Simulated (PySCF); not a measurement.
Species: C6H5NO2.
SMILES with atom numbers: `[O:1]=[CH:2][O:3][c:4]1[cH:5][cH:6][n:7][cH:8][cH:9]1` (hydrogens: H10 on C2; H11 on C5; H12 on C6; H13 on C8; H14 on C9)

The same species was optimised twice, with GFN2-xTB and with PBE0-D3(BJ)/def2-SVP (PySCF), and the same property calculations (PySCF, gas phase) were run on both structures.

```json
{"coordinate": "C2–O3 (Å)", "GFN2-xTB": "1.327", "PBE0-D3(BJ)/def2-SVP": "1.345", "change": "+0.018"}
{"coordinate": "O3–C4 (Å)", "GFN2-xTB": "1.388", "PBE0-D3(BJ)/def2-SVP": "1.374", "change": "-0.014"}
{"coordinate": "C6–N7 (Å)", "GFN2-xTB": "1.322", "PBE0-D3(BJ)/def2-SVP": "1.331", "change": "+0.009"}
{"coordinate": "N7–C8 (Å)", "GFN2-xTB": "1.319", "PBE0-D3(BJ)/def2-SVP": "1.328", "change": "+0.009"}
{"coordinate": "C8–C9 (Å)", "GFN2-xTB": "1.389", "PBE0-D3(BJ)/def2-SVP": "1.397", "change": "+0.008"}
{"coordinate": "C5–C6 (Å)", "GFN2-xTB": "1.384", "PBE0-D3(BJ)/def2-SVP": "1.390", "change": "+0.006"}
{"coordinate": "C4–C9 (Å)", "GFN2-xTB": "1.388", "PBE0-D3(BJ)/def2-SVP": "1.394", "change": "+0.006"}
{"coordinate": "C4–C5 (Å)", "GFN2-xTB": "1.393", "PBE0-D3(BJ)/def2-SVP": "1.395", "change": "+0.002"}
{"coordinate": "O1=C2 (Å)", "GFN2-xTB": "1.193", "PBE0-D3(BJ)/def2-SVP": "1.192", "change": "-0.001"}
{"coordinate": "O1–C2–O3 (°)", "GFN2-xTB": "129.0", "PBE0-D3(BJ)/def2-SVP": "127.4", "change": "-1.6"}
{"coordinate": "C6–N7–C8 (°)", "GFN2-xTB": "118.0", "PBE0-D3(BJ)/def2-SVP": "117.2", "change": "-0.8"}
{"coordinate": "C2–O3–C4 (°)", "GFN2-xTB": "124.7", "PBE0-D3(BJ)/def2-SVP": "125.3", "change": "+0.6"}
{"coordinate": "N7–C8–C9 (°)", "GFN2-xTB": "124.2", "PBE0-D3(BJ)/def2-SVP": "124.7", "change": "+0.5"}
{"coordinate": "O3–C4–C5 (°)", "GFN2-xTB": "115.2", "PBE0-D3(BJ)/def2-SVP": "114.7", "change": "-0.5"}
{"coordinate": "O3–C4–C9 (°)", "GFN2-xTB": "125.8", "PBE0-D3(BJ)/def2-SVP": "126.1", "change": "+0.3"}
{"coordinate": "C5–C6–N7 (°)", "GFN2-xTB": "123.4", "PBE0-D3(BJ)/def2-SVP": "123.7", "change": "+0.3"}
{"coordinate": "C4–C9–C8 (°)", "GFN2-xTB": "117.3", "PBE0-D3(BJ)/def2-SVP": "117.0", "change": "-0.3"}
{"coordinate": "O1–C2–O3–C4 (°)", "GFN2-xTB": "0", "PBE0-D3(BJ)/def2-SVP": "0", "change": "0"}
{"coordinate": "C2–O3–C4–C5 (°)", "GFN2-xTB": "174", "PBE0-D3(BJ)/def2-SVP": "179", "change": "+5"}
```

Rotational constants: A = 4494, B = 1168, C = 928.0 MHz (GFN2-xTB) against A = 4471, B = 1163, C = 923.2 MHz (PBE0-D3(BJ)/def2-SVP).

On the GFN2-xTB structure: lowest singlet, TDDFT (eV) 5.08 [wB97X-D/def2-SVPD]; isotropic polarisability (au) 80.3 [wB97X-D/def2-SVPD]; HOMO (eV) -9.56 [wB97X-D/def2-SVPD]; LUMO (eV) 0.42 [wB97X-D/def2-SVPD]; dipole (D) 2.35 [wB97X-D/def2-SVPD]; HOMO (eV) -7.62 [PBE0/pcSseg-1]; LUMO (eV) -1.25 [PBE0/pcSseg-1]; dipole (D) 2.31 [PBE0/pcSseg-1]; GIAO shielding of O1 (ppm) -128.5 [PBE0/pcSseg-1]; GIAO shielding of C2 (ppm) 23.8 [PBE0/pcSseg-1]; GIAO shielding of O3 (ppm) 88.5 [PBE0/pcSseg-1]; GIAO shielding of C4 (ppm) 21.3 [PBE0/pcSseg-1]; GIAO shielding of C5/C9 (mean) (ppm) 67.5 [PBE0/pcSseg-1]; GIAO shielding of C6/C8 (mean) (ppm) 29.4 [PBE0/pcSseg-1]; GIAO shielding of N7 (ppm) -90.4 [PBE0/pcSseg-1].

Question: What do these properties become on the PBE0-D3(BJ)/def2-SVP structure?

Answer: 
```csv
property,level,on GFN2-xTB,on PBE0-D3(BJ)/def2-SVP,change
"lowest singlet, TDDFT (eV)",wB97X-D/def2-SVPD,5.08,5.11,+0.03
isotropic polarisability (au),wB97X-D/def2-SVPD,80.3,81.3,+1.0
HOMO (eV),wB97X-D/def2-SVPD,-9.56,-9.58,-0.02
LUMO (eV),wB97X-D/def2-SVPD,0.42,0.38,-0.04
dipole (D),wB97X-D/def2-SVPD,2.35,2.51,+0.16
"energy, GFN2-xTB geometry as zero (kcal/mol)",wB97X-D/def2-SVPD,0.0,-0.7,-0.7
HOMO (eV),PBE0/pcSseg-1,-7.62,-7.64,-0.02
LUMO (eV),PBE0/pcSseg-1,-1.25,-1.30,-0.05
dipole (D),PBE0/pcSseg-1,2.31,2.47,+0.16
"energy, GFN2-xTB geometry as zero (kcal/mol)",PBE0/pcSseg-1,0.0,-0.5,-0.5
GIAO shielding of O1 (ppm),PBE0/pcSseg-1,-128.5,-136.5,-8.0
GIAO shielding of C2 (ppm),PBE0/pcSseg-1,23.8,23.2,-0.6
GIAO shielding of O3 (ppm),PBE0/pcSseg-1,88.5,82.8,-5.7
GIAO shielding of C4 (ppm),PBE0/pcSseg-1,21.3,21.4,+0.1
GIAO shielding of C5/C9 (mean) (ppm),PBE0/pcSseg-1,67.5,65.9,-1.6
GIAO shielding of C6/C8 (mean) (ppm),PBE0/pcSseg-1,29.4,26.8,-2.6
GIAO shielding of N7 (ppm),PBE0/pcSseg-1,-90.4,-92.0,-1.6
```

The heavy atoms differ by 0.040 Å rms after alignment. Among bonds between heavy atoms C2–O3 changes most (+0.018 Å). Changes are differences of the printed values. Neither structure is proved a minimum here.

The values belong to the conformer `[O:1]=[CH:2][O:3][c:4]1[cH:5][cH:6][n:7][cH:8][cH:9]1`: O1–C2–O3–C4 0°, C2–O3–C4–C5 179°.

The pairwise dispersion term of wB97X-D wasn't added to the energies; at a given geometry it leaves orbitals and properties as they are.

Wall times with 14 atoms in the input: PBE0/pcSseg-1 NMR shielding (2 runs), 19 to 21 s each; PBE0-D3(BJ)/def2-SVP geometry optimisation, 76 s; TDDFT wB97X-D/def2-SVPD (2 runs), 36 s to 3.7 min each. They ran on one thread (processor not recorded). Each time covers all that its run computed.
